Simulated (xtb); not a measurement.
xtb input (GFN2-xTB):

```bash
xtb mol.xyz --gfn 2 --sp --chrg 0 --uhf 2
```
mol.xyz:
```
2

Tl    -0.00000000    -0.00000000    -0.45035874
Cl     0.00000000     0.00000000     2.14582694
```

End of the output:

```
         :::::::::::::::::::::::::::::::::::::::::::::::::::::
         ::                     SUMMARY                     ::
         :::::::::::::::::::::::::::::::::::::::::::::::::::::
         :: total energy              -5.926102793001 Eh    ::
         :: gradient norm              0.026090429819 Eh/a0 ::
         :: HOMO-LUMO gap              0.000000000050 eV    ::
         ::.................................................::
         :: SCC energy                -5.926123071933 Eh    ::
         :: -> isotropic ES           -0.000047512587 Eh    ::
         :: -> anisotropic ES          0.000167489582 Eh    ::
         :: -> anisotropic XC         -0.000689277923 Eh    ::
         :: -> dispersion             -0.000857389429 Eh    ::
         :: repulsion energy           0.000020278933 Eh    ::
         :: add. restraining           0.000000000000 Eh    ::
         :: total charge               0.000000000004 e     ::
         :::::::::::::::::::::::::::::::::::::::::::::::::::::

           -------------------------------------------------
          |                Property Printout                |
           -------------------------------------------------

    * Orbital Energies and Occupations

         #    Occupation            Energy/Eh            Energy/eV
      -------------------------------------------------------------
         1        2.0000           -1.1060342             -30.0967
         2        2.0000           -0.6434363             -17.5088
         3        1.9157           -0.4954968             -13.4832
         4        1.9157           -0.4954968             -13.4832
         5        1.1686           -0.4917151             -13.3802
         6        0.5000           -0.1731084              -4.7105 (HOMO)
         7        0.5000           -0.1731084              -4.7105 (LUMO)
         8                         -0.0456387              -1.2419
         9                         -0.0404523              -1.1008
        10                         -0.0404523              -1.1008
        11                         -0.0403409              -1.0977
        12                         -0.0403409              -1.0977
Note: The following floating-point exceptions are signalling: IEEE_UNDERFLOW_FLAG IEEE_DENORMAL
normal termination of xtb
        13                          0.0852130               2.3188
      -------------------------------------------------------------
                  HL-Gap            0.0000000 Eh            0.0000 eV
             Fermi-level           -0.3331696 Eh           -9.0660 eV

     #   Z          covCN         q      C6AA      α(0)
     1  81 Tl       0.728    -0.107   663.645    67.460
     2  17 Cl       0.728     0.107    95.774    14.969

 Mol. C6AA /au·bohr⁶  :       1221.959769
 Mol. C8AA /au·bohr⁸  :     165409.209955
 Mol. α(0) /au        :         82.429079

Wiberg/Mayer (AO) data.
largest (>0.10) Wiberg bond orders for each atom

 ---------------------------------------------------------------------------
     #   Z sym  total        # sym  WBO       # sym  WBO       # sym  WBO
 ---------------------------------------------------------------------------
     1  81 Tl   0.410 --     2 Cl   0.410
     2  17 Cl   0.410 --     1 Tl   0.410
 ---------------------------------------------------------------------------

Topologies differ in total number of bonds
Writing topology from bond orders to xtbtopo.mol

molecular dipole:
                 x           y           z       tot (Debye)
 q only:        0.000       0.000       0.526
   full:        0.000       0.000       0.341       0.868
molecular quadrupole (traceless):
                xx          xy          yy          xz          yz          zz
 q only:       -0.843       0.000      -0.843       0.000       0.000       1.686
  q+dip:        0.150       0.000       0.150       0.000       0.000      -0.299
   full:       -1.191       0.000      -1.191       0.000       0.000       2.381

           -------------------------------------------------
          | TOTAL ENERGY               -5.926102793001 Eh   |
          | GRADIENT NORM               0.026090429819 Eh/α |
          | HOMO-LUMO GAP               0.000000000050 eV   |
           -------------------------------------------------

------------------------------------------------------------------------
------------------------------------------------------------------------
 total:
 SCF:
```
